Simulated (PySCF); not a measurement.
An unknown is described by computed data only.

Formula: C2H10N2OSi2.

- Rotational structure: rotational constants A, B, C: 4.491, 0.816, 0.760 GHz [GFN2-xTB]
- NMR, other nuclei: isotropic shieldings of nuclei other than C and H, by class: 123 (1 N), 273 (1 N), -168 (1 O), 393 (1 Si), 411 (1 Si) ppm [GIAO PBE0/pcSseg-1]
- 13C NMR: chemical shifts (computed TMS as zero) by class: 192.6 (1 C), -3.5 (1 C) ppm [GIAO PBE0/pcSseg-1]
- Triplet: lowest triplet excitation (Tamm–Dancoff): 4.35 eV [TDA wB97X-D/def2-SVPD]
- UV, strongest line: among the 8 lowest singlet transitions: S4 at 6.67 eV (186 nm, f = 0.080) [TDDFT wB97X-D/def2-SVPD]
- UV, first state: lowest singlet excitation: 4.91 eV (253 nm, f = 0.002) [TDDFT wB97X-D/def2-SVPD]
- Polarisability: 95.0 au [wB97X-D/def2-SVPD]

Gas-phase values; electronic properties from PySCF, density fitting. Levels stand in brackets. Isolated species at its GFN2-xTB geometry (one conformer only). NMR classes are plain means over equivalent atoms (diastereotopic ones count apart unless rotation or inversion swaps them), as if these changed places fast.

Question: Propose a structure and show how it fits.

Answer: Numbering: `[CH3:1][SiH2:2][NH:3][C:4](=[O:5])[SiH2:6][NH2:7]`. Its formula, C2H10N2OSi2, gives 1 degree of unsaturation: 0 rings and 1 π bond in the structure found. 2 carbons fall into 2 classes; from least to most shielded: carbonyl carbon [C4] (192.6 ppm), Si-methyl carbon [C1] (-3.5 ppm). The other shieldings belong to: 123 ppm, nitrogen bound to a carbonyl carbon [N3]; 273 ppm, silicon-bound nitrogen [N7]; -168 ppm, carbonyl oxygen [O5]; 393 ppm, SiH2 silicon [Si2]; 411 ppm, SiH2 silicon [Si6]. The optimised geometry has point group C1 and is an asymmetric top. Structure: `C[SiH2]NC(=O)[SiH2]N`. Computed isomers that give other values at the same levels: `CC(=O)N[SiH2][SiH2]N` (13C chemical shifts (computed TMS as zero) by class: 180.8 (1 C), 24.2 (1 C) ppm); `[SiH3]O[SiH]1NCCN1` (13C chemical shifts (computed TMS as zero) by class: 45.9 (2 C) ppm); `N[Si@@H]1COC[SiH2]N1` (13C chemical shifts (computed TMS as zero) by class: 66.4 (1 C), 63.3 (1 C) ppm). The assignments are read from this structure; whether some other isomer fits the data as well wasn't checked.

The values belong to the conformer `[CH3:1][SiH2:2][NH:3][C:4](=[O:5])[SiH2:6][NH2:7]`: C1–Si2–N3–C4 68°, Si2–N3–C4–O5 -1°, N3–C4–Si6–N7 -165°, H–N7–Si6–C4 -20°, H–N7–Si6–C4 -167°.

Wall time of the runs with 17 atoms in the input: PBE0/pcSseg-1 NMR shielding (4 runs), 25 to 66 s each; TDDFT wB97X-D/def2-SVPD, 1.8 min. They ran on one thread of various Arm Neoverse and Intel Xeon processors. Each time covers all that its run computed. The hosts were shared, so the times are rough.
